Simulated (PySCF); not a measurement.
**Es⁸⁹⁺ (einsteinium, charge +89): Hartree-Fock from Schrödinger to Dirac-Coulomb-Breit**

Occupied: 1s1/2, 2s1/2, 2p1/2, 2p3/2. Hartree-Fock calculated with PySCF 2.14 in an uncontracted even-tempered set (18 s from 30 bohr⁻², ratio 2.3; 16 p from 36 bohr⁻², ratio 2.3), Gaussian nucleus throughout. NR is non-relativistic, sf-X2C the spin-free one-electron X2C Hamiltonian, X2C adds the bare one-electron spin-orbit term, X2C-SNSO screens it by Boettger's factors, DC is four-component Dirac-Coulomb, and the Gaunt and Breit terms are added at first order (total energies over the DC spinors, levels after relaxing the spinors in that mean field). QED terms are absent. Levels marked empty are virtual spinors of this ion.

```json
{"level (eV)": "1s1/2", "NR": "-126962.9", "sf-X2C": "-149199.6", "X2C": "-149100.3", "X2C-SNSO": "-149105.0"}
{"level (eV)": "2s1/2", "NR": "-29569.8", "sf-X2C": "-36232.9", "X2C": "-36207.7", "X2C-SNSO": "-36208.8"}
{"level (eV)": "2p1/2", "NR": "-29050.0", "sf-X2C": "-31141.5", "X2C": "-35557.4", "X2C-SNSO": "-35432.3"}
{"level (eV)": "2p3/2", "NR": "-29050.0", "sf-X2C": "-31141.5", "X2C": "-29698.2", "X2C-SNSO": "-29724.7"}
{"level (eV)": "3s1/2 (empty)", "NR": "-12556.4", "sf-X2C": "-14685.5", "X2C": "-14680.9", "X2C-SNSO": "-14681.1"}
{"level (eV)": "3p1/2 (empty)", "NR": "-12376.2", "sf-X2C": "-13242.2", "X2C": "-14451.4", "X2C-SNSO": "-14418.1"}
{"level (eV)": "3p3/2 (empty)", "NR": "-12376.2", "sf-X2C": "-13242.2", "X2C": "-12832.9", "X2C-SNSO": "-12840.5"}
```

Problem. Where do the four-component calculations put these levels?

Solution. 1s1/2: DC -149360.4, DC+Gaunt -148724.1, DC+Breit -148763.6; 2s1/2: DC -36254.4, DC+Gaunt -36176.5, DC+Breit -36182.8; 2p1/2: DC -35482.1, DC+Gaunt -35347.2, DC+Breit -35358.2; 2p3/2: DC -29750.2, DC+Gaunt -29673.4, DC+Breit -29684.9; 3s1/2 (empty): DC -14692.2, DC+Gaunt -14671.0, DC+Breit -14673.8; 3p1/2 (empty): DC -14431.5, DC+Gaunt -14396.5, DC+Breit -14400.6; 3p3/2 (empty): DC -12846.0, DC+Gaunt -12825.7, DC+Breit -12829.9 (eV).

```json
{"Hamiltonian": "NR", "E (hartree)": "-18747.4858", "E − E(DC) (hartree)": "2883.1043", "CPU seconds": "0.62"}
{"Hamiltonian": "sf-X2C", "E (hartree)": "-21501.8696", "E − E(DC) (hartree)": "128.7205", "CPU seconds": "0.5"}
{"Hamiltonian": "X2C", "E (hartree)": "-21617.8776", "E − E(DC) (hartree)": "12.7125", "CPU seconds": "0.51"}
{"Hamiltonian": "X2C-SNSO", "E (hartree)": "-21612.4164", "E − E(DC) (hartree)": "18.1738", "CPU seconds": "0.5"}
{"Hamiltonian": "DC", "E (hartree)": "-21630.5901", "E − E(DC) (hartree)": "0.0000", "CPU seconds": "28"}
{"Hamiltonian": "DC+Gaunt", "E (hartree)": "-21592.2283", "E − E(DC) (hartree)": "38.3619", "CPU seconds": "47"}
{"Hamiltonian": "DC+Breit", "E (hartree)": "-21595.3539", "E − E(DC) (hartree)": "35.2362", "CPU seconds": "130"}
```

Weight of the small component: 1s1/2 0.152, 2s1/2 0.0371, 2p1/2 0.0371, 2p3/2 0.0307, 3s1/2 0.0147, 3p1/2 0.0146, 3p3/2 0.0129.

Koopmans' value for the highest occupied level at DC+Breit: 29684.9 eV, against an ionisation energy of 29700 ± 300 eV (theoretical estimate listed by NIST; NIST Atomic Spectra Database, ionization energies); the former lacks relaxation, correlation, QED and recoil.

The whole ladder took 220 s of wall time on 1 thread of Neoverse-N1 (shared host), launched as `OMP_NUM_THREADS=1 python relrun2.py TASK.json OUT` (a driver that calls PySCF for each Hamiltonian).
